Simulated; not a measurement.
Cost and result for the atomization energy of CH6Cl2Si2 (`Cl[SiH2]C[SiH2]Cl`) (11 atoms, 10 bonds).

```xyz
11

Cl   -3.0756   -1.0193    0.6199
Si   -1.1757   -0.2882    0.9435
C    -0.1950   -0.3949   -0.6377
Si    1.3703    0.6099   -0.6438
Cl    2.4469    0.2126    1.0687
H    -1.3149    1.1218    1.3800
H    -0.5642   -1.1042    2.0146
H     0.0370   -1.4443   -0.8437
H    -0.8228   -0.0290   -1.4591
H     2.2363    0.2770   -1.7993
H     1.0575    2.0586   -0.6431
```

The species carries charge 0 and has multiplicity 1. Geometry: relaxed with PBE0-D4/def2-TZVP. It is one conformer, not always the lowest. Program: an electronic-structure code. All runs use 4 threads of an Arm Neoverse V2 on a shared host. Times are those of one run each, without the atoms' runs, and a repeat can differ threefold. Electronic energies, without spin–orbit coupling; frozen cores. CCSD(T)/CBS adds CCSD(T) − MP2 in def2-TZVPP to the MP2 limit, and its time is that of the two runs behind it. T1 = 0.009. B3LYP takes the VWN-RPA correlation (the form of Gaussian; ORCA's B3LYP/G).

CCSD(T)/CBS is a level of theory with its own doubt, some kJ/mol a heavy atom from the limit and from the frozen cores, so smaller differences don't rank the functionals.

| level | functions | wall time | atomization (kJ/mol) | difference from CCSD(T)/CBS | per bond |
| --- | --- | --- | --- | --- | --- |
| PBE-D4/def2-TZVPP (with forces) | 283 | 3.5 s | 3652.2 | -10.7 | -1.1 |
| r2SCAN-D4/def2-TZVPP (with forces) | 283 | 7 s | 3666.4 | 3.5 | 0.4 |
| PBE0-D4/def2-TZVPP | 283 | 7.5 s | 3640.7 | -22.2 | -2.2 |
| B2PLYP/def2-TZVPP | 283 | 11 s | 3593.5 | -69.4 | -6.9 |
| B3LYP-D4/def2-TZVPP (with forces) | 283 | 13 s | 3631.0 | -31.9 | -3.2 |
| ωB97X-V/def2-TZVPP | 283 | 16 s | 3681.6 | 18.7 | 1.9 |
| ωB97M-V/def2-TZVPP (with forces) | 283 | 22 s | 3673.0 | 10.1 | 1.0 |
| MP2/def2-QZVPP | 517 | 41 s | 3661.4 | -1.5 | -0.2 |
| CCSD(T)/def2-TZVPP | 283 | 4.3 min | 3561.8 | -101.1 | -10.1 |
| CCSD(T)/CBS(def2) | – | 5 min | 3662.9 | 0.0 | 0.0 |

In def2-TZVPP, CCSD(T) changes the Hartree–Fock value by +758.7 kJ/mol (the triples alone add +43.9 kJ/mol) and MP2 changes it by +798.2 kJ/mol; breaking electron pairs costs correlation energy, which Hartree–Fock lacks. The D4 term adds +51.1 kJ/mol with B3LYP and +27.0 kJ/mol with PBE0; it sums over pairs of atoms, weighted by their polarisabilities, and B3LYP, whose exchange is more repulsive, gets the larger term. From PBE to PBE0 (25 % exact exchange), in def2-TZVPP and without D4, the atomization energy moves by −7.0 kJ/mol: exact exchange takes away binding that semilocal exchange gives to molecules.
